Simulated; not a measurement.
Charge is removed step by step from the 7s1/2 level of neutral moscovium, starting from [Rn] 5f14 6d10 7s2 7p3. Method: Dirac Kohn-Sham, PBE, spin-unpolarised, spherical densities, point nucleus; open shells fill j = l - 1/2 first; computed with a radial shooting solver on a logarithmic mesh with Libxc functionals. At the starting occupation the eigenvalue is -17.076 eV. Estimate the energy to remove one whole electron from this level, the eigenvalue at the end, and how far E(n) bends from a straight line.

Answer. Delta-SCF 21.483 eV; final eigenvalue -26.099 eV; the deviation from the straight line is -1.131 eV at 0.5 electron removed, the largest on the grid computed. Slater's transition state (half an electron removed) gives 21.432 eV. Integrating minus the eigenvalue over the occupation (Janak's theorem) gives 21.483 eV. The mean slope of the eigenvalue, de/dn, is 9.02 eV per electron.

Cost: 9 timed runs behind this needed 0.31 to 0.33 s of wall time each (median 0.32 s), on one thread of Arm Neoverse N1. The hosts were shared with other jobs, which can slow a run.
